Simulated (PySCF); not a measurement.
## Relaxation of singlet LrSF

Method: PySCF, PBE0, basis Lr Stuttgart RSC 1997 with ECP60, S def2-TZVP, F def2-TZVP (scalar-relativistic core potentials, no spin–orbit coupling, density fitting). A (50,194) grid was used.

A hand-made linear start, of C∞v symmetry, held to at least that symmetry:

Coordinates in bohr (charge 0 multiplicity 1):
```
Lr    0.0000    0.0000    0.1955
S     0.0000    0.0000   -4.2454
F     0.0000    0.0000    4.4474
```

(1) What does it relax to?

(2) How much energy is released, and in how many steps?

## Answers

(1) It ends at C∞v with Lr–F 2.064 Å, Lr–S 2.361 Å; F–Lr–S 180.0°. A frequency run shows 2 imaginary modes (one degenerate set), down to 109i cm⁻¹, so it is a higher-order saddle point. Other isomers or separated fragments may lie lower.

(2) 20.3 kJ/mol in 4 steps.

Stability towards spin polarisation was not tested. No spin–orbit coupling is included, which matters more the heavier the element.

The relaxation took about 4 core-minutes on a shared host.
